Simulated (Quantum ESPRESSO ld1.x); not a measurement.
The numbers below are computed, except where a source is named.
Ra, 88 electrons, occupied as [Rn] 7s2. Code: ld1.x of Quantum ESPRESSO 7.5. Model: scalar-relativistic Kohn-Sham, LDA (Slater exchange, Perdew-Zunger correlation), spin-unpolarised, spherical densities, point nucleus.

Unscreened Slater integrals over Kohn-Sham orbitals (eV).

integral     value
F0(7s,7s)   5.2483
F0(7s,6p)   6.4830
G1(7s,6p)  0.63205
F0(7s,6s)   6.6300
G0(7s,6s)  0.24831
F0(7s,5d)   6.8577
G2(7s,5d)  0.21955
F0(6p,6p)   11.695
F2(6p,6p)   6.3536
F0(6p,6s)   12.868
G1(6p,6s)   7.9596
F0(6p,5d)   14.364
F2(6p,5d)   4.6797
G1(6p,5d)   1.4898
G3(6p,5d)   1.3762
F0(6s,6s)   14.647
F0(6s,5d)   17.278
G2(6s,5d)   3.1719
F0(5d,5d)   24.577
F2(5d,5d)   13.006
F4(5d,5d)   8.8120

Run time: the calculation behind this took 1.2 s of wall time on one thread (processor not recorded).
